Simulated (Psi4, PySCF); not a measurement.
C₃H₈GaN (SMILES CC#N.[CH3][GaH2]), singlet, at a GFN2-xTB geometry (such geometries of metal compounds can be far from the true shape), atoms displaced at random by about 0.03 Å a coordinate. Base run: B3LYP/STO-3G, gradient in PySCF.

Here is a job for PySCF.
```python
from pyscf import gto, scf, dft

mol = gto.Mole()
mol.atom = '''
    Ga   -1.02521462    0.26116057    0.14298740
    H    -1.43255154   -0.90006286    1.02103973
    H    -1.59475822    0.18671425   -1.31618744
    C    -0.61457444    2.06509085    1.00061240
    H    -1.52709843    2.64858385    1.27495295
    H    -0.13010017    2.66194841    0.33560787
    H    -0.06950995    1.95193874    1.88115836
    C     2.81585879   -1.82998769   -0.96916191
    C     1.65766670   -1.14866321   -0.54921236
    N     0.70665367   -0.49607633   -0.29277208
    H     3.75241608   -1.40748828   -0.56648053
    H     2.87238957   -1.89347567   -2.02274705
    H     2.74702924   -2.87175175   -0.50828609
'''
mol.basis = 'sto-3g'
mol.verbose = 4
mol.build()

mf = dft.RKS(mol)
mf.xc = 'b3lyp'
mf.kernel()
g = mf.nuc_grad_method()
grad = g.kernel()
```

Programs used: Psi4, PySCF; a row that names a program was run with it.

The coordinate followed is z of atom 12.

Each row names what was changed in the base input (with any setting that the change needs).

| change | dE/dx (Eh/bohr) | net force (Eh/bohr) |
|---|---|---|
| base | 0.042316 | 0.000080 |
| grid_response = on | 0.042316 | 0.000000 |
| code = psi4 | 0.042317 | 0.000111 |
| finite difference step (bohr) = 0.05; conv_tol = 1e-11 | 0.042911 | - |
| finite difference step (bohr) = 1e-4; conv_tol = 1e-11 | 0.042316 | - |
| finite difference step (bohr) = 1e-5; conv_tol = 1e-11 | 0.042315 | - |
| finite difference step (bohr) = 0.01; conv_tol = 1e-11 | 0.042340 | - |
| density fitting = on; auxbasis_response = off | 0.042350 | 0.001100 |
| grids.level = 0; grid_response = on | 0.042327 | 0.000000 |
| conv_tol = 1e-11 | 0.042316 | 0.000080 |
| conv_tol = 1e-6 | 0.042327 | 0.000080 |
| density fitting = on | 0.042317 | 0.000080 |

The net force is zero for an exact gradient.
